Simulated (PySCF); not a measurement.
Isomers of C7H7NOS, mass 153.025 u with the commonest isotopes. The calculation used PBE0/pcSseg-1 in PySCF (dipole) on a GFN2-xTB geometry, gas phase. One conformer each, none proved a minimum here; rigid rotors.

Question: Order these by radius of gyration √(Σ m r²/M), smallest first.
A. `[O:1]=[CH:2][NH:3][C:4](=[S:5])[C:6]#[C:7][CH:8]1[CH2:9][CH2:10]1` with O1–C2–N3–C4 0°, C2–N3–C4–S5 180°
B. `[CH2:1]=[CH:2][c:3]1[cH:4][o:5][c:6]([NH2:7])[cH:8][c:9]1=[S:10]` with C1–C2–C3–C4 -18°
C. `[NH2:1][CH2:2][c:3]1[cH:4][c:5]2[o:6][cH:7][cH:8][c:9]2[s:10]1` with H–N1–C2–C3 58° and -61°, N1–C2–C3–C4 -89°

Answer: C (2.278 Å), B (2.330 Å), A (2.576 Å).

Question: Order these by out-of-plane moment Σ m c² = (Ia + Ib − Ic)/2, smallest first.
A. `[O:1]=[CH:2][NH:3][C:4](=[S:5])[C:6]#[C:7][CH:8]1[CH2:9][CH2:10]1` with O1–C2–N3–C4 0°, C2–N3–C4–S5 180°
B. `[NH2:1][CH2:2][c:3]1[cH:4][c:5]2[o:6][cH:7][cH:8][c:9]2[s:10]1` with H–N1–C2–C3 58° and -61°, N1–C2–C3–C4 -89°
C. `[CH2:1]=[CH:2][c:3]1[cH:4][o:5][c:6]([NH2:7])[cH:8][c:9]1=[S:10]` with C1–C2–C3–C4 -18°

Answer: C (0.99 u·Å²), A (19.64 u·Å²), B (22.56 u·Å²).

Question: Order these by rotational constant A, smallest first.
A. `[CH2:1]=[CH:2][c:3]1[cH:4][o:5][c:6]([NH2:7])[cH:8][c:9]1=[S:10]` with C1–C2–C3–C4 -18°
B. `[NH2:1][CH2:2][c:3]1[cH:4][c:5]2[o:6][cH:7][cH:8][c:9]2[s:10]1` with H–N1–C2–C3 58° and -61°, N1–C2–C3–C4 -89°
C. `[O:1]=[CH:2][NH:3][C:4](=[S:5])[C:6]#[C:7][CH:8]1[CH2:9][CH2:10]1` with O1–C2–N3–C4 0°, C2–N3–C4–S5 180°

Answer: A (1653 MHz), C (1785 MHz), B (3030 MHz).

```csv
SMILES,point group,Ia (u·Å²),Ib (u·Å²),Ic (u·Å²),κ,μa (D),μb (D),μc (D)
O=CNC(=S)C#CC1CC1,Cs,283.11,752.29,996.12,-0.74,1.34,1.84,0.02
NCc1cc2occc2s1,C1,166.79,649.60,771.29,-0.90,1.13,0.10,0.43
C=Cc1coc(N)cc1=S,C1,305.74,526.16,829.92,-0.33,5.31,3.63,0.67
```

Timing: 3 timed runs behind this (PBE0/pcSseg-1 NMR shielding; inputs of 17 atoms) took 36 s to 2 min of wall time each, on one thread of Arm Neoverse V2 or Intel Xeon at 2.7 GHz (where recorded). Some hosts were shared with other jobs, which can slow a run.
